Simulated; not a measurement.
Reactions of `[SeH][SiH]1BO1`.

Isolated molecules relaxed with PBE0-D4/def2-TZVP; ΔE leaves out vibrations. CCSD(T)/CBS is the MP2 limit (def2-TZVPP, def2-QZVPP) plus CCSD(T) − MP2 in def2-TZVPP, frozen cores. This one scheme is used for every species. DFT in def2-TZVPP. For Se outer-core shells are correlated without core-valence functions, which leaves a few kJ/mol of doubt a bond. Scalar relativity is left out up to krypton. Each species was taken in one conformer, which may not be the lowest.

```csv
reaction,PBE-D4 (kJ/mol),ωB97M-V (kJ/mol)
`[SeH][SiH]1BO1` + NH₃ → `N[SiH]1BO1` + H₂Se,12,-1
`[SeH][SiH]1BO1` + `NC#CN` → `NC#C[SeH]` + `N[SiH]1BO1`,-13,-26
`[SeH][SiH]1BO1` + `CC(=O)O` → `CC(=O)[SeH]` + `O[SiH]1BO1`,13,12
`[SeH][SiH]1BO1` + H₂S → `S[SiH]1BO1` + H₂Se,4,2
`[SeH][SiH]1BO1` + H–F → `F[SiH]1BO1` + H₂Se,-53,-71
`[SeH][SiH]1BO1` + `[NH]1[AlH][SiH2]1` → `[SeH][SiH]1[NH][AlH]1` + `B1O[SiH2]1`,-7,-6
`[SeH][SiH]1BO1` + BH₃ → `B[SiH]1BO1` + H₂Se,49,70
`[SeH][SiH]1BO1` + `FC1([SiH3])O[SiH2]1` → `FC1([SeH])O[SiH2]1` + `[SiH3][SiH]1BO1`,82,98
`[SeH][SiH]1BO1` + H₂ → `B1O[SiH2]1` + H₂Se,58,49
`[SeH][SiH]1BO1` + `O[Si](O)(O)F` → `O[Si](O)(O)[SeH]` + `F[SiH]1BO1`,27,26
```

(1) Give the CCSD(T)/CBS values in the same order. (Best estimate.)

Largest T1 diagnostic: 0.021, for `B[SiH]1BO1`.

Results:

(1) The program gave: 4, -29, 5, 5, -63, -7, 70, 97, 53, 30 kJ/mol.

Wall-clock times of runs on species here (2 to 10 atoms): PBE-D4/def2-TZVPP single point (24 runs), 0.1 to 4.9 s each; PBE0-D4/def2-TZVP vibrational analysis (22 runs), 0.15 s to 2.5 min each. They ran on 2 to 4 threads of various AMD EPYC, Arm Neoverse and Intel Xeon processors (where recorded). Some hosts were shared, and the program was a development build.
